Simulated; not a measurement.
Cost and result up the ladder for Cu(CO)(OMe) (C₂H₃CuO₂) (8 atoms). Total charge 0; singlet. Geometry: PBE-D4/def2-SVP.

Cartesian coordinates in Å:
```
Cu 0.9616 0.8298 -0.1881
C 1.9938 1.8168 -1.2239
O 2.6300 2.4359 -1.9615
O -0.0688 -0.1556 0.8342
C -1.1326 -1.0279 0.6641
H -0.8844 -1.9121 0.0216
H -2.0341 -0.5462 0.2045
H -1.4656 -1.4406 1.6491
```

The program on 4 threads of Arm Neoverse V2 on a shared host. Times are rough, and most runs start from the orbitals of an earlier one. ωB97M-V/def2-TZVP serves as the yardstick here, not as an exact answer. Differences are given only for rows in sets of like size (and for xTB, whose basis is part of the method), since another set adds its own error. Binding counts from free atoms at the same level (Cu doublet, C triplet, O triplet, H doublet; other spins of the atoms weren't run), without zero-point energy or a counterpoise term.

The 6-31G sets use Cartesian d functions. B3LYP takes the VWN-RPA correlation. Correlated methods freeze 13 core orbitals.

Correlated methods converge slowly with the basis.

| level | functions | wall time |
| --- | --- | --- |
| HF/6-31G | 71 | 0.35 s |
| B3LYP-D4/6-31G | 71 | 0.95 s |
| LDA (SPW92)/def2-TZVP | 187 | 1 s |
| PBE-D4/def2-TZVPD | 229 | 2.4 s |
| B3LYP-D4/def2-TZVP | 187 | 2.5 s |
| CAM-B3LYP-D4/def2-TZVP | 187 | 2.8 s |
| PBE0-D4/def2-TZVP (with forces) | 187 | 3.3 s |
| r2SCAN-D4/def2-TZVP | 187 | 3.5 s |
| PBE0-D4/def2-TZVPD | 229 | 3.6 s |
| r2SCANh-D4/def2-TZVP | 187 | 3.8 s |
| r2SCAN0-D4/def2-TZVP | 187 | 3.9 s |
| r2SCAN-D4/def2-TZVPD | 229 | 4.6 s |
| ωB97M-V/def2-TZVP | 187 | 7.5 s |
| CCSD(T)/def2-TZVP | 187 | 68 s |

**Question.** Estimate what each level gives for the binding energy per atom (eV).

**Answer.** 
```
                          level  binding energy per atom (eV)  difference from ωB97M-V/def2-TZVP (eV)
                       HF/6-31G                          2.54                                       –
                 B3LYP-D4/6-31G                          4.10                                       –
          LDA (SPW92)/def2-TZVP                          4.88                                    0.78
              PBE-D4/def2-TZVPD                          4.30                                    0.20
             B3LYP-D4/def2-TZVP                          4.07                                   -0.02
         CAM-B3LYP-D4/def2-TZVP                          4.10                                    0.00
PBE0-D4/def2-TZVP (with forces)                          4.08                                   -0.02
            r2SCAN-D4/def2-TZVP                          4.17                                    0.07
             PBE0-D4/def2-TZVPD                          4.08                                   -0.01
           r2SCANh-D4/def2-TZVP                          4.09                                   -0.01
           r2SCAN0-D4/def2-TZVP                          3.98                                   -0.12
           r2SCAN-D4/def2-TZVPD                          4.18                                    0.08
              ωB97M-V/def2-TZVP                          4.10                                    0.00
              CCSD(T)/def2-TZVP                          3.97                                   -0.13
```
